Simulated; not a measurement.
Relaxation of C$_{2}$H$_{10}$N$_{2}$Si (15 atoms, charge 0, multiplicity 1), to a largest force component of 0.015 eV/Å in at most 40 steps.

The calculation used an electronic-structure code, RKS CAM-B3LYP/6-31G.

```xyz
15
Properties=species:S:1:pos:R:3:forces:R:3
C -1.423 0.850 0.986 -2.54 3.51 -0.51
N -0.084 1.145 0.628 0.65 -0.93 1.34
C 0.762 -0.023 0.801 2.59 0.29 1.46
Si 0.784 -1.298 -0.569 -3.59 -1.12 1.42
N 0.577 -0.548 -2.100 -0.23 1.71 -0.47
H -2.039 1.843 0.889 0.90 -1.64 0.28
H -1.540 0.551 2.012 0.16 -0.41 0.44
H -1.900 0.181 0.300 -0.68 -1.11 -0.26
H 0.000 1.531 -0.277 0.16 0.76 -1.11
H 0.617 -0.494 1.812 -0.19 0.47 -0.85
H 1.815 0.348 0.863 -0.37 -0.11 0.10
H -0.486 -2.132 -0.408 0.41 0.00 -0.02
H 1.882 -2.116 -0.611 2.48 -1.62 0.13
H 1.308 0.137 -2.182 0.73 0.43 -1.17
H -0.293 -0.027 -2.114 -0.47 -0.22 -0.77
```

**Question.** Where does it end, and by what steps?

**Answer.** The forces met the threshold. The force dipped under the threshold on the way, but the program's further checks kept it going. Limits of this set-up: no polarisation functions. After 13 steps the energy has fallen by 1.193 eV; H15 moved furthest, 0.99 Å.

| step | energy less start (eV) | largest force component (eV/Å) | accepted |
| --- | --- | --- | --- |
| 0 | 0.0000 | 3.594 | yes |
| 1 | -0.8649 | 1.569 | yes |
| 2 | -1.0435 | 1.400 | yes |
| 3 | -1.1503 | 0.405 | yes |
| 4 | -0.9714 | 1.521 | no |
| 5 | -1.1715 | 0.193 | yes |
| 6 | -1.1822 | 0.052 | yes |
| 7 | -1.1861 | 0.219 | yes |
| 8 | -1.1888 | 0.147 | yes |
| 9 | -1.1908 | 0.134 | yes |
| 10 | -1.1923 | 0.094 | yes |
| 11 | -1.1929 | 0.090 | yes |
| 12 | -1.1934 | 0.013 | yes |
| 13 | -1.1935 | 0.011 | yes |

```xyz
15
Properties=species:S:1:pos:R:3
C -1.510 0.865 1.210
N -0.165 1.159 0.739
C 0.805 0.063 0.807
Si 0.641 -1.226 -0.614
N 0.790 -0.409 -2.173
H -2.135 1.755 1.101
H -1.477 0.614 2.275
H -2.010 0.030 0.687
H -0.142 1.645 -0.150
H 0.707 -0.432 1.780
H 1.819 0.480 0.786
H -0.722 -1.851 -0.638
H 1.665 -2.317 -0.418
H 1.619 0.080 -2.470
H 0.092 -0.508 -2.893
```

Run time: 3.2 min on 1 thread of AMD EPYC (Zen 3), with other jobs on the host, peak memory 0.21 GiB.
